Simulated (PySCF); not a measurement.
Precursor series W Cl-NH2. All species are isolated molecules in the gas phase. One relaxed conformer stands for each flexible species; it need not be the lowest.

Level of theory: PySCF with TPSSh-D3(BJ)/def2-TZVP // r2SCAN-D4/def2-SVP. All candidates: neutral, multiplicity 1. 

| Item | Value |
|---|---|
| HOMO | -7.31 eV |
| HOMO–LUMO gap | 3.61 eV |
| LUMO | -3.70 eV |

**Question.** Say which member has these values.
(A) [W(Cl)2(NH2)4]
(B) [W(Cl)6]
(C) [W(Cl)3(NH2)3]
(D) [W(Cl)4(NH2)2]

**Answer.** C, [W(Cl)3(NH2)3]. The others give [W(Cl)4(NH2)2]: -7.56 eV, 2.81 eV, -4.75 eV; [W(Cl)6]: -8.51 eV, 2.91 eV, -5.59 eV; [W(Cl)2(NH2)4]: -6.62 eV, 3.64 eV, -2.98 eV
